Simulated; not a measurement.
`BNCS`. The species carries charge 0 and has multiplicity 1.

```xyz
10

B    -1.0705   -0.9407   -0.9713
N     0.0674   -0.5516   -0.2804
C     0.3876    0.7818    0.1398
S     0.3718    1.0515    1.9401
H    -1.8720   -0.1040   -1.2741
H    -1.2101   -2.0951   -1.2488
H     0.7435   -1.2444    0.0039
H    -0.3677    1.4591   -0.2582
H     1.3606    1.1003   -0.2387
H     1.5894    0.5432    2.1876
```

Task: What are the harmonic wavenumbers in cm⁻¹ at PBE0-D4/def2-TZVP (finite differences of forces, unscaled)? (An estimate is asked.)

Result: the program gave: 89, 198, 288, 385, 486, 713, 787, 807, 901, 993, 999, 1110, 1200, 1257, 1301, 1353, 1466, 1531, 2577, 2664, 2709, 3081, 3148, 3611.

Task: Is this a minimum?

Result: Yes, all 24 modes are real.

Task: Give the ideal-gas thermochemistry at 298.15 K and 1 bar (rigid rotor, harmonic oscillator; point group C1, symmetry number 1).

Result: Zero-point energy 201.3 kJ/mol; H(298) − E = 218.5 kJ/mol; entropy 310.9 J/(mol·K), of which translation 162.7, rotation 105.2, vibration 43.0; G(298) − E = 125.8 kJ/mol. Modes under 100 cm⁻¹ are hindered rotations or soft bends, so the harmonic entropy is rough.

Task: And at 400, 500, 600, 800 and 1000 K?

Result: 
```csv
T (K),H − E (kJ/mol),S (J/mol/K),G − E (kJ/mol)
400,228.4,339.2,92.7
500,239.9,364.8,57.5
600,253.0,388.6,19.8
800,282.8,431.3,-62.3
1000,316.3,468.6,-152.4
```

Wall times of runs on this molecule (10 atoms): PBE0-D4/def2-TZVP relaxation, 46 s; PBE0-D4/def2-TZVP vibrational analysis, 2.9 min. They ran on 2 threads of Intel Xeon Platinum 8375C. The hosts were shared, so the times are rough. The program was a development build.
